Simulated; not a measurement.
Reactions of AlFH$_{4}$Si (`F[SiH2][AlH2]`).

Program: an electronic-structure code. Geometries: PBE0-D4/def2-TZVP. ΔE: electronic, gas phase. CBS: MP2 limit from def2 TZ/QZ plus the TZ coupled-cluster correction, frozen cores. This one scheme is used for every species. One conformer a species, not always the lowest.

(1) Order these by ΔE at CCSD(T)/CBS, lowest first. (Best estimate.)
A. `F[SiH2][AlH2]` + `FBOC[SiH3]` → `F[SiH](F)[AlH2]` + `BOC[SiH3]`
B. `F[SiH2][AlH2]` + `N[SiH2]O[SiH3]` → `[AlH2][NH][SiH2]O[SiH3]` + `F[SiH3]`
C. `F[SiH2][AlH2]` + `B[SiH2]N[SiH3]` → `B[SiH2]N[SiH2]F` + `[AlH2][SiH3]`
D. `F[SiH2][AlH2]` + `CC1(Cl)C=C1` → `C[C]1([AlH2])C=C1` + `F[SiH2]Cl`
E. `F[SiH2][AlH2]` + `CCN=C=CO` → `CC[SiH](F)[AlH2]` + `N=C=CO`
F. `F[SiH2][AlH2]` + CH₃OH → `CO[SiH2][AlH2]` + H–F
G. `F[SiH2][AlH2]` + `O[Si@@H](F)N[Si@@H](O)F` → `O[SiH](F)N[SiH2]F` + `O[SiH](F)[AlH2]`
H. `F[SiH2][AlH2]` + H₂ → `[AlH2][SiH3]` + H–F

Largest T1 diagnostic: 0.014, for `N=C=CO`.

## Answers

(1) D (-1.38 eV), B (-1.24 eV), E (-0.48 eV), C (-0.39 eV), A (+0.03 eV), G (+0.16 eV), F (+0.37 eV), H (+0.96 eV).

Wall-clock times of runs on species here: PBE0-D4/def2-TZVP vibrational analysis (17 runs), 0.15 s to 3.5 min each. They ran on 2 to 4 threads of various AMD EPYC, Arm Neoverse and Intel Xeon processors (where recorded). Some shared hosts; development build.
